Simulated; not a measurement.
Reactions of CH$_{6}$ClSbSi, SMILES `ClC[SiH2][SbH2]`.

Isolated molecules relaxed with PBE0-D4/def2-TZVP; ΔE leaves out vibrations. CCSD(T)/CBS is the MP2 limit (def2-TZVPP, def2-QZVPP) plus CCSD(T) − MP2 in def2-TZVPP, frozen cores. This one scheme is used for every species. Elements past krypton have def2 core potentials. For Sb, Se outer-core shells are correlated without core-valence functions, which leaves a few kJ/mol of doubt a bond. Scalar relativity is left out up to krypton. One conformer a species, not always the lowest.

Problem. Order these by ΔE at CCSD(T)/CBS, lowest first. (An estimate is asked.)
A. `ClC[SiH2][SbH2]` + `COC[SeH]` → `CO[CH2][SbH2]` + `ClC[SiH2][SeH]`
B. `ClC[SiH2][SbH2]` + `NC1CO1` → `N[SiH2][SbH2]` + `ClCC1CO1`
C. `ClC[SiH2][SbH2]` + `OCCCS` → `SC[SiH2][SbH2]` + `OCCCCl`
D. `ClC[SiH2][SbH2]` + H₂O → `O[SiH2]CCl` + `[SbH3]`
E. `ClC[SiH2][SbH2]` + H₂O → `OC[SiH2][SbH2]` + HCl
F. `ClC[SiH2][SbH2]` + `CC` → `CC[SiH2][SbH2]` + `CCl`
G. `ClC[SiH2][SbH2]` + HCl → `Cl[SiH2][SbH2]` + `CCl`
H. `ClC[SiH2][SbH2]` + H₂S → `S[SiH2]CCl` + `[SbH3]`

Solution. G (-98.3 kJ/mol), B (-64.7 kJ/mol), D (-53.9 kJ/mol), A (-33.6 kJ/mol), H (-22.0 kJ/mol), C (-12.7 kJ/mol), F (-0.1 kJ/mol), E (+40.7 kJ/mol).

Largest T1 diagnostic: 0.014, for `[SbH3]`.

Wall-clock times of runs on species here (2 to 13 atoms): PBE0-D4/def2-TZVPP single point (21 runs), 0.2 to 4.1 s each; CCSD(T)/def2-TZVPP single point (21 runs), 0.25 s to 4.2 min each. They ran on 2 to 4 threads of various Arm Neoverse and Intel Xeon processors (where recorded). Some hosts were shared, so the times are rough. The program was a development build.
